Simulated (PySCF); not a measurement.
Y2(mu-F)2(F)4 (F₆Y₂), SMILES [F][Y]([F])[F].[F][Y]([F])[F] (of the two monomers; the molecule is their bridged dimer), neutral, multiplicity 1.

The structure is a stationary point at B3LYP-D3(BJ)/def2-SVP. The def2 effective core potentials stand for the cores of Y; spin–orbit coupling is left out.

Calculation: TDA-PBE/def2-SVPD in PySCF.

Vertical excitations. Isolated molecule, no solvent. State labels are in the subgroup D2h.

**Question.** List the lowest excited states. (The exact figures need the calculation; the answer reports its results.)

**Answer.** 
```csv
state,symmetry,energy (eV),λ (nm),f,main pairs
S1,B3g,6.26,198,0.000,HOMO→LUMO 100 %
S2,B2u,6.26,198,0.001,HOMO−1→LUMO 100 %
S3,Ag,6.48,191,0.000,HOMO−2→LUMO 100 %
S4,B2g,6.52,190,0.000,HOMO−3→LUMO 100 %
S5,B3u,6.52,190,0.026,HOMO−4→LUMO 100 %
S6,B1u,6.53,190,0.002,HOMO−5→LUMO 100 %
T1,B3g,6.24,199,0,HOMO→LUMO 100 %
T2,B2u,6.24,199,0,HOMO−1→LUMO 100 %
```
Triplets are in the Tamm–Dancoff approximation.
